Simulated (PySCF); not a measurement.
From one molecule to another.

First species: 2,5-difluorophenol, C6H4F2O.
Atom-mapped SMILES: `[OH:1][c:2]1[cH:3][c:4]([F:5])[cH:6][cH:7][c:8]1[F:9]` (hydrogens: H10 on O1; H11 on C3; H12 on C6; H13 on C7)

Second species: C₅H₈FNO.
SMILES with atom numbers: `[H]/[N:8]=[C:7]1\[C@H:3]([O:2][CH3:1])[CH2:4][C@@H:5]1[F:6]` (hydrogens: H9, H10, H11 on C1; H12 on C3; H13, H14 on C4; H15 on C5; H16 on N8)

Levels: PBE0/def2-SVPD for dipole moment, HOMO energy, LUMO energy, HOMO–LUMO gap, static isotropic polarisability and electronic spatial extent ⟨r²⟩ about the centre of nuclear charge; TDDFT PBE0/def2-SVPD for lowest singlet excitation; TDA PBE0/def2-SVPD for lowest triplet excitation (Tamm–Dancoff); GFN2-xTB for rotational constant A and rotational constant C. Geometries: GFN2-xTB. Each species is one conformer at its optimised geometry, gas phase, non-relativistic unless stated. Electronic properties by PySCF.

Dipoles, sizes and rotational constants follow the conformer. The torsions of the flexible species, by atom-mapped SMILES:
- `[OH:1][c:2]1[cH:3][c:4]([F:5])[cH:6][cH:7][c:8]1[F:9]`: H–O1–C2–C3 180°
- `[H]/[N:8]=[C:7]1\[C@H:3]([O:2][CH3:1])[CH2:4][C@@H:5]1[F:6]`: C1–O2–C3–C4 -77°

Values for the first species:

```
Dipole moment                                                     : 1.36 D
HOMO energy                                                       : -6.99 eV
LUMO energy                                                       : -0.71 eV
HOMO–LUMO gap                                                     : 6.28 eV
Lowest singlet excitation                                         : 5.21 eV
Lowest triplet excitation (Tamm–Dancoff)                          : 4.06 eV
Static isotropic polarisability                                   : 72.4 au
Electronic spatial extent ⟨r²⟩ about the centre of nuclear charge : 1122 bohr²
Rotational constant A                                             : 3.169 GHz
Rotational constant C                                             : 0.915 GHz
```

Question: Estimate the same properties for the second species, and the change in each.

Answer: 
| property | first | second | second less first |
| --- | --- | --- | --- |
| dipole moment | 1.36 D | 4.41 D | +3.05 D |
| HOMO energy | -6.99 eV | -7.52 eV | -0.53 eV |
| LUMO energy | -0.71 eV | -0.96 eV | -0.25 eV |
| HOMO–LUMO gap | 6.28 eV | 6.56 eV | +0.28 eV |
| lowest singlet excitation | 5.21 eV | 4.68 eV | -0.53 eV |
| lowest triplet excitation (Tamm–Dancoff) | 4.06 eV | 3.92 eV | -0.14 eV |
| static isotropic polarisability | 72.4 au | 70.8 au | -1.6 au |
| electronic spatial extent ⟨r²⟩ about the centre of nuclear charge | 1122 bohr² | 1047 bohr² | -75 bohr² |
| rotational constant A | 3.169 GHz | 3.735 GHz | +0.566 GHz |
| rotational constant C | 0.915 GHz | 1.120 GHz | +0.205 GHz |

On the first: No computed singlet falls in the visible range (750 to 380 nm, 1.65 to 3.26 eV); S1 lies 1.95 eV above its blue end. The 6 singlets span 5.21 to 6.96 eV, and their oscillator strengths add up to 0.49.

On the second: A dipole of 4.41 D is allowed in C1, and pure rotational transitions are dipole-allowed. The principal polarisabilities are 57.4, 74.2 and 80.8 au; their mean is the isotropic value.

Of two timed runs behind this (TDDFT PBE0/def2-SVPD; inputs of 13 to 16 atoms), the shorter took 25 s of wall time and the longer 70 s, on one thread of AMD EPYC 9R14 or Arm Neoverse N1. The hosts were shared with other jobs.
